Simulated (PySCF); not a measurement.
Compound: C8H8O (charge +1 and doublet state).
Z-matrix (Å and degrees, GFN2-xTB geometry), rows numbered from 1:
```
C 
C   1  1.3742
C   2  1.4044  1  117.16
O   3  1.3087  2  126.09  1  -179.89
C   4  1.4157  3  110.72  2   179.72
C   5  1.5330  4  107.22  3     0.19
C   3  1.4350  2  121.50  1    -0.03
C   7  1.3758  3  120.09  2     0.08
C   8  1.3920  7  118.12  3    -0.02
H   1  1.0791  2  119.65  3   179.92
H   2  1.0781  1  122.59  3   179.92
H   5  1.0971  4  107.65  3   122.85
H   5  1.0972  4  107.65  3  -122.32
H   6  1.0945  5  112.45  4  -120.40
H   6  1.0946  5  112.50  4   120.16
H   8  1.0786  7  121.15  3  -179.93
H   9  1.0796  1  118.98  2  -179.95
```

Identity: `[CH]1C=C2OCCC2=C[CH+]1` [radical] (charge +1).

The calculation used UKS B3LYP, pcH-1 on C H O, non-relativistic, mean-field spin-orbit, GIAO (PySCF 2.14.0). Isolated species at its GFN2-xTB geometry, gas phase. The geometry wasn't refined by DFT: couplings that depend on bond lengths, twists or pyramidal angles can differ widely from those at the functional's own minimum, by a factor of two or more for some ions and for spin on atoms past the first row. Stability of the SCF solution: not tested.

**Question.** Break the g tensor into its mass correction, gauge correction and orbital-Zeeman/spin–orbit terms.

**Answer.** 
```tsv
Δg (ppm)	1	2	3
relativistic mass correction	-197	-197	-197
gauge correction	-6	36	34
orbital Zeeman/spin–orbit	-14	1713	2676
total	-217	1552	2513
```

So g = 2.00210, 2.00387, 2.00483 and g_iso = 2.00360; the tensor is rhombic: the two nearest values differ by 35 % of g3 − g1. Axes: g3 points within 6° of the C8–C9 bond.

**Question.** What effective moment and Curie constant follow for a powder?

**Answer.** With the mean of g² = 4.0144 and S(S+1) = 0.75: μ_eff = √(⟨g²⟩S(S+1)) = 1.735 μB and χT = 0.12505·⟨g²⟩·S(S+1) = 0.377 cm³ K/mol (cgs; spin-Hamiltonian part alone).

**Question.** At 94.17 GHz, how far is the centre of the isotropic spectrum from where a free electron (g = 2.002319) resonates?

**Answer.** B = hν/(g μB) with μB/h = 13.99624 MHz/mT gives 3360.22 mT for the free electron and 3358.07 mT at g_iso, 2.15 mT lower.

**Question.** In a frozen sample, at which fields do the three g values resonate at 9.5, 34, 94 and 263 GHz (hyperfine left aside), and which band first spreads them over more than twice a line width of 0.3 mT?

**Answer.** 
```json
{"band": "X", "GHz": "9.5", "B(g3) mT": "338.56", "B(g2) mT": "338.72", "B(g1) mT": "339.02", "spread mT": "0.46"}
{"band": "Q", "GHz": "34.0", "B(g3) mT": "1211.68", "B(g2) mT": "1212.27", "B(g1) mT": "1213.34", "spread mT": "1.65"}
{"band": "W", "GHz": "94.0", "B(g3) mT": "3349.95", "B(g2) mT": "3351.56", "B(g1) mT": "3354.52", "spread mT": "4.57"}
{"band": "J", "GHz": "263.0", "B(g3) mT": "9372.73", "B(g2) mT": "9377.23", "B(g1) mT": "9385.51", "spread mT": "12.78"}
```

The spread grows in proportion to the frequency. Q band is the first where it exceeds 0.6 mT.

Largest spin populations (Mulliken): C9 (+0.35), C7 (+0.25), O4 (+0.24) and C3 (+0.17). Four atoms exceed +0.15.

The HOMO–LUMO gaps are 6.00 eV among the α and 2.61 eV among the β orbitals.

The SMILES draws the unpaired electron on C1; the largest computed Mulliken spin population is on C9 (0.35 against 0.00).

Timing: the PySCF run behind this (17 atoms in its input) took 95 s on one thread of Arm Neoverse V1, with a peak memory of 1 GiB. The host was shared, so the time is rough.
